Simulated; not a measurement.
Correlation energies from several functionals, in hartree. Species: Sr2+ [Kr]; Li [He] 2s1; La3+ [Xe]; C2+ [He] 2s2; Be2+ [He]. All-electron calculation, non-relativistic Kohn-Sham, PBE, spin-polarised, spherical densities, point nucleus. Program: a radial shooting solver on a logarithmic mesh with Libxc functionals. Every spin shell is full or empty, so the densities are truly spherical. Functionals are evaluated on that one density, not self-consistently.

functional,Sr2+,Li,La3+,C2+,Be2+
PW92,-3.3794,-0.15072,-5.3514,-0.27400,-0.15007
VWN5,-3.3946,-0.15140,-5.3741,-0.27516,-0.15086
Chachiyo,-3.3321,-0.14757,-5.2848,-0.26815,-0.14683
LYP,-1.7931,-0.053766,-2.8131,-0.11461,-0.049242
AM05,-3.1271,-0.13163,-4.9964,-0.24033,-0.13076
revTPSS,-1.8446,-0.052254,-3.0364,-0.10271,-0.049116
B95,-2.1996,-0.054075,-3.7037,-0.11658,-0.055712
Tao-Mo,-1.7379,-0.034623,-2.9057,-0.074511,-0.031628

Run times: 5 timed runs behind this took 0.04 to 0.15 s of wall time each (median 0.06 s), on one thread (processor not recorded).
